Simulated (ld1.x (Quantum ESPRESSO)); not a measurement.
**PW91 PAW dataset for germanium (Ge), scalar-relativistic all-electron reference.**

Ge, PAW, made with ld1.x (Quantum ESPRESSO) 7.5 (PW91, scalar-relativistic). Core [Ar], reference 3d10 4s2 4p2. Waves: 4s (bound): rcut 1.20, rcutus 1.65 bohr; 4s channel at 0.75 Ry: rcut 1.20, rcutus 1.65 bohr; 4p (bound): rcut 1.30, rcutus 1.80 bohr; 4p channel at 0.1 Ry: rcut 1.30, rcutus 1.80 bohr; 3d (bound): rcut 0.45, rcutus 0.65 bohr; 3d channel at -0.15 Ry: rcut 0.45, rcutus 0.65 bohr. Local part: all-electron potential smoothed inside 1.20 bohr (lloc = -1). Core correction: a·sin(br)/r model core inside 0.60 bohr. Augmentation charge: PSQ, inside the norm-conserving radii.

Question: Is a potential produced?

Answer: No. ld1.x (Quantum ESPRESSO) 7.5 stopped with "new_paw_hamiltonian: negative rho": the spherical valence density built from the smooth waves and the augmentation charge turned negative at some radius.

Run time: the calculation behind this lasted 0.17 s of wall time on one thread (processor not recorded).
